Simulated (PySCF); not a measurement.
**Question.** What does the GFN2-xTB structure of `FC(F)(F)Cc1cnoc1` look like in three dimensions?

**Answer.** 
Z-matrix in Å and degrees, rows numbered from 1:
```
F 
C   1  1.3391
F   2  1.3413  1  106.60
F   2  1.3407  1  106.76  3   113.71
C   2  1.5216  1  112.48  3  -122.88
C   5  1.4914  2  110.20  1   -59.90
C   6  1.4190  5  127.89  2    89.40
N   7  1.3008  6  110.69  5  -178.78
O   8  1.3472  7  107.40  6     0.27
C   9  1.3307  8  109.46  7     0.01
H   5  1.0915  2  107.56  1   178.85
H   5  1.0914  2  107.56  1    60.83
H   7  1.0704  6  128.45  5     1.26
H  10  1.0717  6  132.67  5    -1.43
```

The 5-membered ring C6–C7–N8–O9–C10 has internal angles of 102.9° to 110.7°; it is planar, 0.00 Å rms from its mean plane, widest ring torsion 0°. Of the pairs four or more bonds apart, F4···C10 is among the closest relative to their van der Waals radii: 3.24 Å, 102 % of the sum of Bondi's values. All 3 C–F bonds measure 1.339 to 1.341 Å. The 4 C–C bonds span 1.369 Å (C6–C10, aromatic) to 1.522 Å (C2–C5, drawn single), a spread of 0.153 Å.

The geometry is computed with GFN2-xTB (gas phase).

Point group: C1 (no symmetry element, even within 0.4 Å). No GFN2-xTB frequencies stand behind this structure, so it isn't proved a minimum. One conformer, not necessarily the lowest (C2–C5–C6–C7 89°).

Cost: the B3LYP/pcJ-1 indirect spin-spin coupling run behind this (14 atoms in its input) took 2.6 min (wall time) on one thread (processor not recorded).
